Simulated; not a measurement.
`C[Si](O)(Cl)Cl` → Cl₂ + `C[Si]O` at 500 K and 1 bar (silylene formation by 1,1-elimination).

Isolated molecules relaxed with PBE0-D4/def2-TZVP; ΔE leaves out vibrations. CBS: MP2 limit from def2 TZ/QZ plus the TZ coupled-cluster correction, frozen cores. This one scheme is used for every species. One conformer a species, not always the lowest.

```tsv
species	CCSD(T)/CBS energy (Eh)	H − E (kJ/mol)	S (J/(mol·K))
`C[Si](O)(Cl)Cl`	-1324.45331	191.8	421.0
Cl₂	-919.51390	19.6	240.8
`C[Si]O`	-404.71755	161.9	333.3
```

H − E and S are ideal-gas, rigid-rotor, harmonic terms from PBE0-D4/def2-TZVP, for one conformer and one mirror image of each species. 1 Eh = 2625.50 kJ/mol, R = 8.31446 J/(mol·K).

Question: By hand: ΔE, ΔH, ΔS and ΔG.

Answer: ΔE = (-919.51390) + (-404.71755) − (-1324.45331) = 0.22186 Eh = 582.5 kJ/mol. Δ(H − E) = 19.6 + 161.9 − 191.8 = -10.3, so ΔH = 572.2 kJ/mol. ΔS = 240.8 + 333.3 − 421.0 = 153.1 J/(mol·K). ΔG = 572.2 − 500 × (153.1)/1000 = 495.7 kJ/mol.

Question: By hand: the equilibrium constant, and the temperature at which ΔG would vanish if ΔH and ΔS stayed fixed.

Answer: log₁₀ K = −ΔG/(RT ln 10) = -51.8. ΔG = 0 at ΔH/ΔS = 3737 K, far beyond where these terms or the molecules hold.

The number of gas molecules changes by +1, which sets the sign of ΔS. A doubt of 5 kJ/mol in ΔE shifts log₁₀ K by 0.5 here. Other conformers and mirror images would add mixing entropy, several J/(mol·K) or more a flexible species. These are equilibria of isolated gas molecules and say nothing of rates. Largest T1 diagnostic: 0.014 (customary marks: 0.02 for closed shells, 0.045 for open ones).

Wall times of runs on species here (2 to 9 atoms): PBE0-D4/def2-TZVP relaxation (3 runs), 3 to 33 s each; PBE0-D4/def2-TZVP vibrational analysis (3 runs), 4.2 s to 2.1 min each. They ran on 2 to 4 threads of AMD EPYC 7R13 or Arm Neoverse V1 (where recorded). Some hosts were shared with other jobs. The program was a development build.
